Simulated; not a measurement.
Isolated molecules relaxed with PBE0-D4/def2-TZVP; ΔE leaves out vibrations. CBS: MP2 limit from def2 TZ/QZ plus the TZ coupled-cluster correction, frozen cores. Double bonds are as drawn, so ΔE can hold a change between cis and trans. DFT in def2-TZVPP. B3LYP here is the variant with VWN-RPA as its local correlation; programs differ in this. One conformer a species, not always the lowest.

`NC[SiH2]Cl` + `O/C=C(\O)F` → `O/C=C(\O)[SiH2]Cl` + `NCF`  (formal exchange of groups at the Si–C bond)

```json
{"level": "B3LYP-D4", "ΔE (kJ/mol)": "-56.1"}
{"level": "ωB97X-V", "ΔE (kJ/mol)": "-50.2"}
{"level": "r2SCAN", "ΔE (kJ/mol)": "-54.2"}
{"level": "PBE0", "ΔE (kJ/mol)": "-49.5"}
{"level": "B3LYP", "ΔE (kJ/mol)": "-54.9"}
{"level": "HF/def2-TZVPP", "ΔE (kJ/mol)": "-49.4"}
{"level": "MP2/def2-TZVPP", "ΔE (kJ/mol)": "-55.4"}
{"level": "SCS-MP2/def2-QZVPP", "ΔE (kJ/mol)": "-56.5"}
```

Question: What does CCSD(T)/CBS give? (An estimate is asked.)

Answer: Computed: -55.1 kJ/mol. The listed levels differ from it by -1.0, 4.9, 0.9, 5.6, 0.2, 5.7, -0.3, -1.4 kJ/mol.

Largest T1 diagnostic among the species: 0.012.

From PBE to PBE0 (25 % exact exchange), in def2-TZVPP and without D4, ΔE moves by +4.6 kJ/mol.

CCSD(T)/CBS has its own doubt, a few kJ/mol and more with outer-core shells, so smaller differences from it don't rank the levels.

Wall times of runs on species here (7 to 11 atoms): PBE0-D4/def2-TZVPP single point (4 runs), 1.1 to 4.2 s each on 2 to 4 threads; PBE0-D4/def2-TZVP vibrational analysis (3 runs), 32 s to 2 min each on 2 threads. They ran on various Arm Neoverse and Intel Xeon processors. The hosts were shared, and the program was a development build.
